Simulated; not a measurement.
A set of 12 reactions (group exchange), with CCSD(T)/CBS values in kJ/mol:

```csv
reaction,ΔE
`C/N=C\[Se][AlH2]` + `C=CSC` → `C=[C]([AlH2])SC` + `C/N=C/[SeH]`,110.7
`CC[O][Ge]([CH3])([O]CC)[O]CC` + `CC(F)Br` → `CC[O][Ge]([F])([O]CC)[O]CC` + `CC(C)Br`,-110.5
`BO[SiH2]C#C` + `C=O` → `C#C[SiH2]C=O` + `BO`,105.6
`CCB(O)OC` + `CCCCC(C)C` → `CCCCC(C)CC` + `CCB(O)O`,-52.5
`F[B]([AlH2])[SiH3]` + `C=C(C)F` → `C=C(C)[SiH3]` + `F[B](F)[AlH2]`,-254.8
`FC[Se][SiH3]` + `C#CCCN` → `NC[Se][SiH3]` + `C#CCCF`,-10.3
`O=[C](O)[GaH2]` + `O=CO` → `O=C(O)C(=O)O` + `[GaH3]`,39.2
`C[N]=[V]([NH2])([OH])[OH]` + `[SiH3]C[AsH2]` → `C[SiH2]C[AsH2]` + `[NH]=[V]([NH2])([OH])[OH]`,-39.6
`BBO[SiH](C)F` + `NB[SiH2]Cl` → `B[SiH](Cl)BN` + `BO[SiH](C)F`,-15.6
`NB[SiH2]Cl` + `CBC` → `CB(C)BN` + `[SiH3]Cl`,14.6
`C=CBBr` + `CNC(C)C` → `CNBBr` + `C=CC(C)C`,-147.3
`BO[SiH2]C#C` + `CC=N` → `BCC=N` + `C#C[SiH2]O`,133.1
```

Calculated with an electronic-structure code (gas phase, PBE0-D4/def2-TZVP geometries, no zero-point term in ΔE). CCSD(T)/CBS adds triple-zeta CCSD(T) − MP2 to the extrapolated MP2 energy (def2 sets, frozen cores). This one scheme is used for every species. Double bonds are as drawn, so ΔE can hold a change between cis and trans. Functionals use def2-TZVPP. B3LYP here is the variant with VWN-RPA as its local correlation; programs differ in this. For As, Br, Ga, Ge, Se, V outer-core shells are correlated without core-valence functions, which leaves a few kJ/mol of doubt a bond. Scalar relativity is left out up to krypton. One conformer a species, not always the lowest.

Q: Give the mean, mean absolute and largest difference (level minus CCSD(T)/CBS, kJ/mol) for: PBE0-D4, B3LYP-D4, ωB97X-V, B2PLYP, PBE, PBE0, B3LYP, HF/def2-TZVPP, MP2/def2-TZVPP, CCSD(T)/def2-TZVPP, HF/def2-QZVPP, MP2/def2-QZVPP, SCS-MP2/def2-QZVPP, HF/CBS(def2). (Estimate.)

A: the program gave:
```csv
level,mean,mean absolute,largest
PBE0-D4,0.6,5.0,18.6
B3LYP-D4,2.6,4.2,10.7
ωB97X-V,0.8,4.4,13.5
B2PLYP,2.0,3.0,9.2
PBE,2.8,8.2,30.8
PBE0,1.2,5.6,21.0
B3LYP,3.9,5.5,15.3
HF/def2-TZVPP,3.5,8.3,21.0
MP2/def2-TZVPP,-1.8,5.0,-16.2
CCSD(T)/def2-TZVPP,-0.3,1.4,-4.5
HF/def2-QZVPP,3.3,9.2,22.6
MP2/def2-QZVPP,-1.6,4.7,-16.8
SCS-MP2/def2-QZVPP,0.0,4.8,14.9
HF/CBS(def2),3.3,9.3,22.9
```

The largest T1 diagnostic in the set is 0.030, for `[NH]=[V]([NH2])([OH])[OH]` (customary mark 0.02).

CCSD(T)/CBS is a level of theory with its own doubt, and the functionals carry their triple-zeta basis error, so these figures describe this set and don't rank the functionals.

Wall-clock times of runs on species here (4 to 29 atoms): PBE0-D4/def2-TZVPP single point (46 runs), 0.35 to 7.5 s each on 2 to 11 threads, plus one NVIDIA H100 GPU for 6 of the runs; wB97X-V/def2-TZVPP single point (46 runs), 0.95 to 13 s each on 2 to 11 threads, plus one NVIDIA H100 GPU for 6 of the runs; CCSD(T)/def2-QZVPP single point (5 runs), 7 s to 8 min each on 2 threads; PBE0-D4/def2-TZVP vibrational analysis (32 runs), 4 s to 5.3 min each on 2 to 4 threads. They ran on various AMD EPYC, Arm Neoverse and Intel Xeon processors (where recorded). Some hosts and some GPUs were shared, and the program was a development build.
